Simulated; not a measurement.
Program: an electronic-structure code.

Input file:

```yaml
accuracy: low
crystal:
  lattice:
    - [7.67918, 0.0, 0.0]
    - [0.0, 7.67918, 0.0]
    - [0.0, 0.0, 20.2555]
  atoms:
    - { symbol: H, position: [0.409392, 0.0, 0.0493693] }
    - { symbol: H, position: [0.090608, 0.0, 0.0493693] }
    - { symbol: H, position: [0.909392, 0.0, 0.0493693] }
    - { symbol: H, position: [0.590608, 0.0, 0.0493693] }
    - { symbol: H, position: [0.409392, 0.5, 0.0493693] }
    - { symbol: H, position: [0.090608, 0.5, 0.0493693] }
    - { symbol: H, position: [0.909392, 0.5, 0.0493693] }
    - { symbol: H, position: [0.590608, 0.5, 0.0493693] }
    - { symbol: Si, position: [0.25, 0.0, 0.0920984] }
    - { symbol: Si, position: [0.75, 0.0, 0.0920984] }
    - { symbol: Si, position: [0.25, 0.5, 0.0920984] }
    - { symbol: Si, position: [0.75, 0.5, 0.0920984] }
    - { symbol: Si, position: [0.25, 0.25, 0.1591173] }
    - { symbol: Si, position: [0.75, 0.25, 0.1591173] }
    - { symbol: Si, position: [0.25, 0.75, 0.1591173] }
    - { symbol: Si, position: [0.75, 0.75, 0.1591173] }
    - { symbol: Si, position: [0.0, 0.25, 0.2261361] }
    - { symbol: Si, position: [0.5, 0.25, 0.2261361] }
    - { symbol: Si, position: [0.0, 0.75, 0.2261361] }
    - { symbol: Si, position: [0.5, 0.75, 0.2261361] }
    - { symbol: Si, position: [0.0, 0.0, 0.2931549] }
    - { symbol: Si, position: [0.5, 0.0, 0.2931549] }
    - { symbol: Si, position: [0.0, 0.5, 0.2931549] }
    - { symbol: Si, position: [0.5, 0.5, 0.2931549] }
    - { symbol: Si, position: [0.25, 0.0969069, 0.358199] }
    - { symbol: Si, position: [0.75, 0.0969069, 0.358199] }
    - { symbol: Si, position: [0.25, 0.4030931, 0.3404261] }
    - { symbol: Si, position: [0.75, 0.4030931, 0.3404261] }
    - { symbol: "N", position: [0.2451791, 0.0865956, 0.5824849] }
    - { symbol: F, position: [0.0710745, 0.1255284, 0.5926303] }
    - { symbol: F, position: [0.2985155, -0.0836453, 0.5926303] }
    - { symbol: F, position: [0.3659471, 0.2179038, 0.5926303] }
basis:
  ecutwfc: 420.0
kpoints:
  mp_grid: { grid: [1, 1, 1] }
hamiltonian:
  xc: pbe
  dispersion: d3bj
  pseudopotentials: { kind: paw, paw: { folder: soft_1 } }
scf:
  occupations: { method: fermi_dirac, width: 0.05 }
  lower_state_search: "off"
  max_iter: 82
md:
  timestep: 0.5
  n_steps: 25
  ensemble: nvt_langevin
  initial_velocities: zero
  seed: 967968
  initial_site_velocities:
    - { site: 28, velocity: [0.012978, 0.0, -0.015467] }
    - { site: 29, velocity: [0.012978, 0.0, -0.015467] }
    - { site: 30, velocity: [0.012978, 0.0, -0.015467] }
    - { site: 31, velocity: [0.012978, 0.0, -0.015467] }
  constraints: [{ sites: [0, 1, 2, 3, 4, 5, 6, 7, 8, 9, 10, 11] }]
  temperature_schedule: [{ n_steps: 500, end_temperature: 100.0 }]
```

Run as:

```bash
$ dft run input.yaml --threads 1 --pin off --max-ram 3072MiB --backend cpu --events-out ev --progress --plain --runs-dir out
```

Task: What does the program answer?

Result: The program refused the input.

```
Error: 2 input errors — fix all and re-run
  1. invalid value for `md.temperature`: is required — the nvt_* ensembles, npt_langevin and the maxwell_boltzmann velocity draw need a target temperature in K
  2. invalid value for `md.initial_site_velocities`: a typed velocity only applies to ensemble: nve — a thermostat acts on every atom and takes it away within about 1/md.friction (nvt_langevin, npt_langevin) or a few md.nose_hoover.tau (nvt_nose_hoover); run nve, or drop the list
```

The PBE-D3(BJ) dynamics run behind this (32 atoms in its input) lasted 0.02 s of wall time on one thread of Arm Neoverse V2. The host was shared with other jobs. The program was a development build.
